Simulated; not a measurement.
Values are calculated unless marked as measured or tabulated.
Species: Lr92+. Configuration: [Ne] 3s1. Code: a radial shooting solver on a logarithmic mesh with Libxc functionals. Model: scalar-relativistic Kohn-Sham, r2SCAN, spin-polarised, spherical densities, finite nucleus; open shells are filled with parallel spins first (spin-orbit coupling, left out, can overturn this in heavy ions); meta-GGA in the generalised Kohn-Sham scheme; Fermi nuclear charge, rms radius 5.95 fm (estimated from 0.836 A^(1/3) + 0.57 fm).

Unscreened Slater integrals over Kohn-Sham orbitals (eV). They are taken over the spin-up orbitals.

integral,value
"F0(3s,3s)",210.83
"F0(3s,2p)",273.80
"G1(3s,2p)",30.256
"F0(3s,2s)",272.51
"G0(3s,2s)",24.757
"F0(3s,1s)",326.61
"G0(3s,1s)",19.796
"F0(2p,2p)",544.56
"F2(2p,2p)",254.70
"F0(2p,2s)",528.76
"G1(2p,2s)",311.46
"F0(2p,1s)",750.15
"G1(2p,1s)",137.38
"F0(2s,2s)",522.09
"F0(2s,1s)",754.86
"G0(2s,1s)",85.912
"F0(1s,1s)",2314.6

Time and hardware: the calculation behind this needed 0.07 s on one thread (processor not recorded).
